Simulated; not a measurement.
Neutral strontium, configuration [Kr] 5s2. Calculated with a radial shooting solver on a logarithmic mesh with Libxc functionals: scalar-relativistic Kohn-Sham, HCTH/407, spin-polarised, spherical densities, finite nucleus; Fermi nuclear charge, rms radius 4.224 fm.

Normalised radial functions P(r) = r R(r), r in bohr:

```
   r/bohr * 4s, o 5s (the largest magnitude, 0.989, reaches the edge; | marks zero, & curves that meet)
  0.00239                             o *
  0.00276                             o *
 0.003214                             |o*
 0.003711                             |o*
  0.00432                             |o*
  0.00499                             |o *
 0.005809                             |o *
 0.006708                             |o *
  0.00781                             |o  *
 0.009019                             |o  *
   0.0105                             |o  *
  0.01213                             |o   *
  0.01412                             |o   *
   0.0163                             |o   *
  0.01898                             |o   *
  0.02192                             |o   *
  0.02552                             |o   *
  0.02947                             |o  *
  0.03403                             |o  *
  0.03962                             |o*
  0.04576                             o*
  0.05327                            *o
  0.06152                          * o|
  0.07162                        *   o|
  0.08271                      *    o |
  0.09629                     *     o |
   0.1112                    *      o |
   0.1295                    *      o |
   0.1495                      *    o |
   0.1741                         *  o|
    0.201                             &
    0.234                             |o   *
   0.2703                             |  o     *
   0.3146                             |   o       *
   0.3634                             |   o         *
    0.423                             |  o         *
   0.4885                             | o      *
   0.5687                             o *
   0.6568                       *   o |
   0.7585               *         o   |
    0.883        *              o     |
     1.02    *                 o      |
    1.187  *                    o     |
    1.371   *                     o   |
    1.596       *                    o|
    1.843            *                |  o
    2.146                 *           |      o
    2.478                      *      |         o
    2.885                         *   |            o
    3.332                           * |             o
    3.879                            *|             o
     4.48                             *            o
    5.215                             *          o
    6.023                             *        o
    7.012                             *      o
    8.098                             *    o
    9.427                             *  o
    10.89                             *o
    12.67                             *o
    14.64                             &
```

4s: eigenvalue -41.480 eV, 3 radial nodes at r = 0.0499, 0.203, 0.593 bohr, <r> = 1.35 bohr, 90 % of the charge inside 1.98 bohr. 5s: eigenvalue -3.528 eV, 4 radial nodes at r = 0.0499, 0.202, 0.578, 1.64 bohr, <r> = 4.41 bohr, 90 % of the charge inside 6.64 bohr.

Run time: the run behind this took 0.29 s on one thread (processor not recorded).
